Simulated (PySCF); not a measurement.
Z-matrix (Å, degrees):
```
Hf
N 1 2.0660
C 2 1.4444 1 129.88
H 3 1.1024 2 110.71 1 3.67
H 3 1.1109 4 107.58 2 -122.72
H 3 1.1116 4 107.43 5 -114.54
C 2 1.4483 3 112.56 4 -179.89
H 7 1.1070 2 110.94 3 -179.14
H 7 1.1111 8 106.93 2 122.70
H 7 1.1115 8 106.95 9 114.33
N 1 2.0660 2 109.00 3 -111.86
C 11 1.4443 1 129.89 2 -8.81
H 12 1.1024 11 110.72 1 -3.78
H 12 1.1109 13 107.58 11 122.71
H 12 1.1116 13 107.42 14 114.53
C 11 1.4483 12 112.56 13 179.84
H 16 1.1070 11 110.94 12 179.22
H 16 1.1111 17 106.92 11 -122.69
H 16 1.1114 17 106.96 18 -114.33
N 1 2.0661 2 108.97 3 8.80
C 20 1.4444 1 129.87 2 111.45
H 21 1.1024 20 110.72 1 -3.56
H 21 1.1109 22 107.58 20 122.72
H 21 1.1116 22 107.42 23 114.53
C 20 1.4483 21 112.55 22 179.95
H 25 1.1069 20 110.94 21 179.23
H 25 1.1111 26 106.93 20 -122.70
H 25 1.1115 26 106.96 27 -114.33
N 1 2.0662 2 110.38 3 128.49
C 29 1.4443 1 129.89 2 128.25
H 30 1.1023 29 110.71 1 3.72
H 30 1.1109 31 107.58 29 -122.72
H 30 1.1116 31 107.42 32 -114.53
C 29 1.4482 30 112.55 31 -179.93
H 34 1.1069 29 110.94 30 -179.16
H 34 1.1111 35 106.93 29 122.70
H 34 1.1114 35 106.95 36 114.33
```
Charge 0, spin multiplicity 1.

**Question.** Estimate the HOMO–LUMO gap, charge on the central atom (Mulliken) and LUMO that TPSSh-D3(BJ)/def2-TZVP // r2SCAN-D4/def2-SVP (PySCF) returns for this input.

**Answer.** 
The HOMO–LUMO gap is 5.07 eV and the charge on the central atom (Mulliken) comes out as 0.95 e. The LUMO is -0.02 eV.
